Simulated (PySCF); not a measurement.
Start geometry of tetrahydrofurfuryl alcohol (`OC[C@@H]1CCCO1`) from GFN2-xTB (Å):
```
atom  x, y, z in Å
O1     2.8928    0.1511    0.1193
C2     1.7414   -0.6094   -0.1856
C3     0.4924   -0.1228    0.5805
C4    -0.7084   -0.9640    0.3074
C5    -1.8248    0.0764    0.0356
C6    -0.9950    1.2282   -0.5398
O7     0.2205    1.2186    0.2037
H8     2.6109    1.1064    0.0595
H9     1.9887   -1.6265    0.1172
H10    1.5295   -0.5732   -1.2531
H11    0.7540   -0.0935    1.6661
H12   -0.9786   -1.6174    1.1528
H13   -0.6106   -1.5697   -0.5867
H14   -2.6132   -0.2594   -0.6273
H15   -2.2853    0.3901    0.9830
H16   -1.4470    2.2221   -0.4171
H17   -0.7837    1.0548   -1.6053
```

Problem. What comes out of this run: PBE0-D3(BJ)/def2-TZVP geometry optimisation, gas phase (PySCF)?

Solution. 
```
atom  x, y, z in Å
O1     2.8193    0.4071    0.0038
C2     1.7622   -0.4828   -0.2440
C3     0.5430   -0.1494    0.5882
C4    -0.6707   -1.0283    0.2701
C5    -1.8036   -0.0210    0.0895
C6    -1.0505    1.1911   -0.4232
O7     0.1562    1.2018    0.3166
H8     2.4385    1.2914   -0.0357
H9     2.1166   -1.4887   -0.0006
H10    1.4773   -0.4776   -1.3083
H11    0.8159   -0.1876    1.6479
H12   -0.8690   -1.7575    1.0554
H13   -0.5003   -1.5802   -0.6597
H14   -2.5804   -0.3647   -0.5951
H15   -2.2695    0.2121    1.0499
H16   -1.5591    2.1408   -0.2491
H17   -0.8485    1.0988   -1.5002
```

The energy falls by 0.124 eV over 7 energy and gradient evaluations, the largest force component goes from 0.0376 to 3.0e-04 Eh/bohr, and the atoms move by 0.060 Å rms after alignment. The bond that changes most is C3–C4 (sp3 carbon bound to oxygen to ring CH2 carbon), which lengthens by 0.041 Å. Bonds longer at the end by more than 0.005 Å: 5 of 17; shorter: 10. Among the angles that change most is C5–C4–H13, from 107.2° to 110.3°. Rotational constants go from 5693, 1863, 1556 to 5640, 1914, 1590 MHz. The orientation of the end geometry is arbitrary; only internal coordinates are fixed.

The run used 277 basis functions and 50 SCF cycles in all.

No frequency check. One conformer, not necessarily the lowest.

Run time: the PBE0-D3(BJ)/def2-TZVP geometry optimisation behind this (17 atoms in its input) took 3.8 min of wall time on 2 threads of Intel Xeon Platinum 8375C, with a peak memory of 1.7 GiB. The host was shared with other jobs.
